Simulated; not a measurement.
Reaction (ligand exchange at a Ge–Se bond): `C[O][GeH]([Cl])[SeH]` + NH₃ → `C[O][GeH]([NH2])[Cl]` + H₂Se

Computed with an electronic-structure code on PBE0-D4/def2-TZVP structures; ΔE is electronic, products minus reactants. CBS: MP2 limit from def2 TZ/QZ plus the TZ coupled-cluster correction, frozen cores. This one scheme is used for every species. For Ge, Se outer-core shells are correlated without core-valence functions, which leaves a few kJ/mol of doubt a bond. Scalar relativity is left out up to krypton. Each species was taken in one conformer, which may not be the lowest.

| species | CCSD(T)/CBS(def2) energy (Eh) |
| --- | --- |
| `C[O][GeH]([Cl])[SeH]` | -5052.90891 |
| NH₃ | -56.50880 |
| `C[O][GeH]([NH2])[Cl]` | -2707.50098 |
| H₂Se | -2401.89790 |

(1) Work out ΔE.

Largest T1 diagnostic among the species: 0.011.

## Answers

(1) ΔE = (-2707.50098) + (-2401.89790) − (-5052.90891) − (-56.50880) = 0.01883 Eh = +0.51 eV.

In def2-TZVPP, CCSD(T) changes the Hartree–Fock value by +0.09 eV (the triples alone add +0.02 eV) and MP2 changes it by +0.15 eV. The D4 term adds +0.06 eV with B3LYP and +0.03 eV with PBE0; it sums over pairs of atoms, weighted by their polarisabilities, and B3LYP, whose exchange is more repulsive, gets the larger term.

B3LYP here is the variant with VWN-RPA as its local correlation; programs differ in this.

Wall times of runs on species here (3 to 11 atoms): PBE0-D4/def2-TZVPP single point (4 runs), 0.46 to 8.5 s each on 2 threads; PBE0-D4/def2-TZVP relaxation (4 runs), 2.4 s to 2 min each on 2 threads, plus one NVIDIA H100 GPU for 2 of the runs. The processor was AMD EPYC 7R13. The hosts and some GPUs were shared with other jobs. The program was a development build.
